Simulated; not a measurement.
A nudged elastic band was laid between two geometries of C₄H₁₂AlF (18 atoms, charge 0, multiplicity 1).

All numbers below come from RHF/def2-SVP.

- movable images: 7
- climbing image: yes
- spring: 50.0 eV/Å²
- optimiser: quadratic models (default)
- start path: through a guess of the saddle point
- force threshold: 0.05 eV/Å
- iteration limit: 60
- end points: relaxed

Initial state:

```xyz
18
Properties=species:S:1:pos:R:3
Al -0.055 0.375 -0.033
H -0.211 0.844 1.492
C 1.716 0.580 -0.903
H 1.798 -0.153 -1.716
H 1.723 1.556 -1.411
C 2.949 0.479 0.008
H 3.885 0.619 -0.540
H 2.925 1.229 0.803
H 3.010 -0.500 0.495
C -1.721 0.170 -1.090
H -2.438 -0.411 -0.494
H -2.177 1.167 -1.166
C -1.605 -0.440 -2.495
H -2.572 -0.498 -3.003
H -0.940 0.147 -3.135
H -1.199 -1.456 -2.464
F 0.191 -1.676 0.706
H 0.170 -1.704 1.616
```

Final state:

```xyz
18
Properties=species:S:1:pos:R:3
Al 0.152 -0.619 -0.415
H -0.447 1.431 2.828
C 1.824 0.151 -1.107
H 2.111 -0.445 -1.985
H 1.595 1.143 -1.520
C 3.010 0.246 -0.136
H 3.897 0.664 -0.620
H 2.779 0.882 0.722
H 3.286 -0.733 0.262
C -1.589 -0.654 -1.327
H -1.871 -1.708 -1.448
H -2.333 -0.255 -0.626
C -1.698 0.071 -2.676
H -2.700 -0.012 -3.103
H -1.477 1.138 -2.582
H -1.000 -0.334 -3.413
F 0.205 -1.344 1.083
H -0.295 0.705 2.733
```

What changes between the two ends?

Bonds broken: Al1–H2, F17–H18. Bonds formed: Al1–F17, H2–H18. C4H12AlF becomes C4H10AlF + H2.

What energy profile does the band end with?

It converged. The highest image is number 3 of 0 to 8, 0.42 eV above the first end and 1.78 eV above the last; the last end lies 1.36 eV below the first. Neighbouring images differ by up to 1.7 eV, so the band resolves the path poorly. The order of the point at the top wasn't checked. Another band between the same ends, with other settings, climbed to 0.118 eV only, so this may not be the lowest route. The orbitals stay closed-shell, which can raise the energy where a bond breaks towards radicals; this wasn't checked here.

```json
{"image": "0", "path coordinate (Å)": "0.00", "energy (eV)": "0.00", "Al1–H2 (Å)": "1.60", "F17–H18 (Å)": "0.91", "Al1–F17 (Å)": "2.19"}
{"image": "1", "path coordinate (Å)": "0.54", "energy (eV)": "0.01", "Al1–H2 (Å)": "1.61", "F17–H18 (Å)": "0.91", "Al1–F17 (Å)": "2.18"}
{"image": "2", "path coordinate (Å)": "1.08", "energy (eV)": "0.11", "Al1–H2 (Å)": "1.63", "F17–H18 (Å)": "0.92", "Al1–F17 (Å)": "2.13"}
{"image": "3", "path coordinate (Å)": "1.61", "energy (eV)": "0.42", "Al1–H2 (Å)": "1.75", "F17–H18 (Å)": "1.09", "Al1–F17 (Å)": "1.92"}
{"image": "4", "path coordinate (Å)": "2.63", "energy (eV)": "-1.26", "Al1–H2 (Å)": "2.33", "F17–H18 (Å)": "2.20", "Al1–F17 (Å)": "1.68"}
{"image": "5", "path coordinate (Å)": "3.65", "energy (eV)": "-1.34", "Al1–H2 (Å)": "2.88", "F17–H18 (Å)": "2.70", "Al1–F17 (Å)": "1.67"}
{"image": "6", "path coordinate (Å)": "4.67", "energy (eV)": "-1.35", "Al1–H2 (Å)": "3.14", "F17–H18 (Å)": "2.74", "Al1–F17 (Å)": "1.67"}
{"image": "7", "path coordinate (Å)": "5.69", "energy (eV)": "-1.36", "Al1–H2 (Å)": "3.42", "F17–H18 (Å)": "2.73", "Al1–F17 (Å)": "1.67"}
{"image": "8", "path coordinate (Å)": "6.70", "energy (eV)": "-1.36", "Al1–H2 (Å)": "3.88", "F17–H18 (Å)": "2.68", "Al1–F17 (Å)": "1.67"}
```

What is the geometry of the highest image?


```xyz
18
Properties=species:S:1:pos:R:3
Al 0.021 0.034 -0.168
H -0.181 0.510 1.503
C 1.792 0.494 -0.891
H 1.976 -0.151 -1.760
H 1.730 1.507 -1.310
C 2.983 0.408 0.075
H 3.924 0.677 -0.411
H 2.858 1.078 0.929
H 3.104 -0.602 0.476
C -1.696 0.045 -1.133
H -2.416 -0.550 -0.559
H -2.085 1.071 -1.092
C -1.679 -0.432 -2.594
H -2.668 -0.373 -3.054
H -1.004 0.170 -3.208
H -1.348 -1.471 -2.679
F 0.158 -1.494 0.984
H -0.020 -0.593 1.564
```

Run time: 3.4 min on 4 threads of Intel(R) Xeon(R) 6975P-C (Granite Rapids), on a shared host, peak memory 0.44 GiB.
